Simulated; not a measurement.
The numbers below are computed, except where a source is named.
Kinetic energies: the exact non-interacting value of the Kohn-Sham orbitals and orbital-free approximations, in hartree. Species: Ba+ [Xe] 6s1; Rb+ [Kr]; Pb4+ [Xe] 4f14 5d10. Level of theory: non-relativistic Kohn-Sham, exchange-only LDA, spin-polarised, spherical densities, point nucleus (a radial shooting solver on a logarithmic mesh with Libxc functionals). Every spin shell is full or empty, so the densities are truly spherical. Functionals are evaluated on that one density, not self-consistently.

exact: Ba+ 7874.58; Rb+ 2932.84; Pb4+ 19507.4
Thomas-Fermi: Ba+ 7468.6; Rb+ 2762.2; Pb4+ 18614
von Weizsacker: Ba+ 3151.5; Rb+ 1345.6; Pb4+ 6846.1
TF + vW: Ba+ 10620; Rb+ 4107.8; Pb4+ 25461
TF + vW/9: Ba+ 7818.7; Rb+ 2911.7; Pb4+ 19375
TF + vW/5: Ba+ 8098.9; Rb+ 3031.3; Pb4+ 19984
LC94: Ba+ 7876.9; Rb+ 2934.0; Pb4+ 19512
APBEK: Ba+ 7880.5; Rb+ 2936.2; Pb4+ 19516
revAPBEK: Ba+ 7893.7; Rb+ 2942.4; Pb4+ 19543
Perdew 92: Ba+ 7819.4; Rb+ 2912.0; Pb4+ 19377
Thakkar: Ba+ 7823.5; Rb+ 2918.4; Pb4+ 19354
Pearson: Ba+ 7802.0; Rb+ 2902.1; Pb4+ 19345
LKT: Ba+ 9316.8; Rb+ 3563.8; Pb4+ 22581
PG1: Ba+ 9004.6; Rb+ 3430.9; Pb4+ 21903
DePristo-Kress: Ba+ 7863.0; Rb+ 2930.6; Pb4+ 19469
Ernzerhof: Ba+ 7839.1; Rb+ 2921.5; Pb4+ 19416

Time and hardware: 3 timed runs behind this needed 0.15 to 0.21 s of wall time each, on one thread (processor not recorded).
